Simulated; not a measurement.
Basis sets compared for Zn(CN)2 (ZnC₂N₂). Total charge 0; singlet. Geometry PBE0-D4/def2-SVP. The program on 4 threads of Arm Neoverse V1 on a shared host; times are rough, and most runs start from earlier orbitals.

Cartesian coordinates in Å:
```
Zn -0.0005 -0.0020 -0.0031
C 1.8695 -0.2141 -0.1783
N 3.0188 -0.3386 -0.2842
C -1.8700 0.2113 0.1759
N -3.0177 0.3435 0.2897
```

Binding counts from free atoms (Zn singlet, C triplet, N quartet) in the same basis, without a counterpoise term.

```csv
level,functions,energy (Eh),HOMO (eV),LUMO (eV),binding per atom (eV),wall time
PBE-D4/def2-SVP,87,-1964.2015,-8.38,-2.68,4.96,0.6 s
PBE-D4/def2-TZVP,172,-1964.6806,-8.71,-3.23,4.87,1.1 s
r2SCAN-D4/def2-TZVP (with forces),172,-1965.0426,-9.13,-3.03,4.58,2.9 s
PBE0-D4/def2-SVP,87,-1964.2228,-10.06,-1.79,4.69,0.85 s
PBE0-D4/def2-TZVP,172,-1964.6915,-10.19,-2.39,4.62,1.6 s
```

Problem. Estimate the rows for PBE-D4/def2-TZVPD, r2SCAN-D4/def2-TZVPD, PBE0-D4/def2-TZVPD.

Solution. 
```
               level  functions  energy (Eh)  HOMO (eV)  LUMO (eV)  binding per atom (eV)  wall time
   PBE-D4/def2-TZVPD        199   -1964.6818      -8.73      -3.25                   4.87      2.2 s
r2SCAN-D4/def2-TZVPD        199   -1965.0434      -9.14      -3.04                   4.58      3.8 s
  PBE0-D4/def2-TZVPD        199   -1964.6924     -10.20      -2.41                   4.62      2.3 s
```
